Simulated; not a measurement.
Bh I, configuration [Hg] 5f14 6p5 6d5 7s2 7d1 (not the ground configuration).

Calculated with a radial shooting solver on a logarithmic mesh with Libxc functionals: Dirac Kohn-Sham, PBEsol, spin-unpolarised, spherical densities, point nucleus; open shells are shared between the two j in proportion to 2j + 1.

Energy parts (eV):
part                       energy
total                 -1139443.45
kinetic                1574423.60
electron-nucleus      -3107919.60
Hartree                 411256.15
exchange-correlation    -17203.60

Orbitals (lengths in bohr, moments of r in powers of bohr; <r^-3> diverges for s and p1/2; r(90%) holds 90 % of the orbital's charge):
orbital,occ.,eigenvalue (eV),r(90%),<r>,<r^-3>
1s1/2,2,-170124.0,0.0201,0.01063,-
2s1/2,2,-33818.51,0.0704,0.04374,-
2p1/2,2,-32720.52,0.0600,0.03451,-
2p3/2,4,-24304.29,0.0767,0.04706,62060
3s1/2,2,-8938.759,0.171,0.1154,-
3p1/2,2,-8449.175,0.164,0.1074,-
3p3/2,4,-6434.669,0.195,0.1298,16490
3d3/2,4,-5726.110,0.173,0.1109,2978
3d5/2,6,-5364.032,0.181,0.1171,2062
4s1/2,2,-2486.131,0.356,0.2480,-
4p1/2,2,-2258.250,0.355,0.2445,-
4p3/2,4,-1694.978,0.412,0.2861,4721
4d3/2,4,-1355.448,0.411,0.2781,826.7
4d5/2,6,-1260.651,0.426,0.2895,553.1
4f5/2,6,-813.6641,0.412,0.2696,147.9
4f7/2,8,-786.3365,0.419,0.2750,135.2
5s1/2,2,-616.9250,0.699,0.4959,-
5p1/2,2,-519.6039,0.721,0.5075,-
5p3/2,4,-364.4513,0.840,0.5920,1291
5d3/2,4,-227.1171,0.917,0.6344,199.9
5d5/2,6,-204.7502,0.956,0.6612,130.7
5f5/2,6,-47.2921,1.25,0.8177,23.22
5f7/2,8,-43.1763,1.29,0.8391,20.71
6s1/2,2,-106.6997,1.48,1.048,-
6p1/2,1.66667,-74.6683,1.63,1.139,-
6p3/2,3.33333,-46.1938,1.99,1.386,220.2
6d3/2,2,-12.3305,2.91,1.921,18.73
6d5/2,3,-10.3303,3.13,2.058,11.32
7s1/2,2,-12.6519,3.81,2.645,-
7d3/2,0.4,-0.7295,15.3,10.45,0.2447
7d5/2,0.6,-0.7023,15.6,10.74,0.1637

The highest occupied level is 7d5/2 at -0.702 eV. The density falls to 0.001 e/bohr^3 at r = 4.41 bohr.

The run behind this took 0.35 s of wall time on one thread (processor not recorded).
